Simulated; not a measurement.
Reactions of `C[SiH2]C1CC1`.

Program: an electronic-structure code. Geometries: PBE0-D4/def2-TZVP. ΔE: electronic, gas phase. CBS: MP2 limit from def2 TZ/QZ plus the TZ coupled-cluster correction, frozen cores. This one scheme is used for every species, atoms too. Functionals use def2-TZVPP. B3LYP here is the variant with VWN-RPA as its local correlation; programs differ in this. No spin–orbit coupling; open shells (•) take unrestricted orbitals. Spin–orbit coupling would lower the free atoms: a little for C, Si. One conformer a species, not always the lowest.

```json
{"reaction": "`C[SiH2]C1CC1` + ethanol → `CCO[SiH2]C` + `C1CC1`", "B3LYP-D4 (eV)": "-0.99", "HF/CBS(def2) (eV)": "-1.15", "CCSD(T)/CBS(def2) (eV)": "-0.94"}
{"reaction": "`C[SiH2]C1CC1` + H₂ → `C[SiH3]` + `C1CC1`", "B3LYP-D4 (eV)": "-0.20", "HF/CBS(def2) (eV)": "-0.48", "CCSD(T)/CBS(def2) (eV)": "-0.15"}
{"reaction": "`C[SiH2]C1CC1` → 4 C• + 10 H• + Si•", "B3LYP-D4 (eV)": "59.36", "HF/CBS(def2) (eV)": "45.14", "CCSD(T)/CBS(def2) (eV)": "59.32"}
{"reaction": "`C[SiH2]C1CC1` + H₂O → `OC1CC1` + `C[SiH3]`", "B3LYP-D4 (eV)": "0.79", "HF/CBS(def2) (eV)": "0.66", "CCSD(T)/CBS(def2) (eV)": "0.92"}
{"reaction": "`C[SiH2]C1CC1` → `[CH]1CC1`• + `C[SiH2]`•", "B3LYP-D4 (eV)": "4.11", "HF/CBS(def2) (eV)": "3.16", "CCSD(T)/CBS(def2) (eV)": "4.39"}
{"reaction": "`C[SiH2]C1CC1` + `OBCl` → `C[SiH2]B(O)Cl` + `C1CC1`", "B3LYP-D4 (eV)": "0.27", "HF/CBS(def2) (eV)": "0.34", "CCSD(T)/CBS(def2) (eV)": "0.30"}
{"reaction": "`C[SiH2]C1CC1` + `C[SiH](N)S` → `CN[SiH](C)S` + `[SiH3]C1CC1`", "B3LYP-D4 (eV)": "0.82", "HF/CBS(def2) (eV)": "0.80", "CCSD(T)/CBS(def2) (eV)": "0.88"}
{"reaction": "`C[SiH2]C1CC1` + H₂ → `[SiH3]C1CC1` + CH₄", "B3LYP-D4 (eV)": "-0.30", "HF/CBS(def2) (eV)": "-0.50", "CCSD(T)/CBS(def2) (eV)": "-0.25"}
{"reaction": "`C[SiH2]C1CC1` → `C1CC1` + `C[SiH]`", "B3LYP-D4 (eV)": "2.39", "HF/CBS(def2) (eV)": "2.24", "CCSD(T)/CBS(def2) (eV)": "2.47"}
{"reaction": "`C[SiH2]C1CC1` → `[SiH3]C1CC1` + `[CH2]` (triplet)", "B3LYP-D4 (eV)": "4.87", "HF/CBS(def2) (eV)": "3.38", "CCSD(T)/CBS(def2) (eV)": "4.96"}
```

Largest T1 diagnostic: 0.013, for `C[SiH2]B(O)Cl`.

Wall times of runs on species here (2 to 15 atoms): PBE0-D4/def2-TZVPP single point (18 runs), 0.05 to 6.5 s each on 2 to 4 threads, plus one NVIDIA H100 GPU for one of the runs; PBE0-D4/def2-TZVP vibrational analysis (14 runs), 0.15 s to 4.4 min each on 2 to 4 threads. They ran on various AMD EPYC, Arm Neoverse and Intel Xeon processors (where recorded). Some hosts and some GPUs were shared, so the times are rough. The program was a development build.
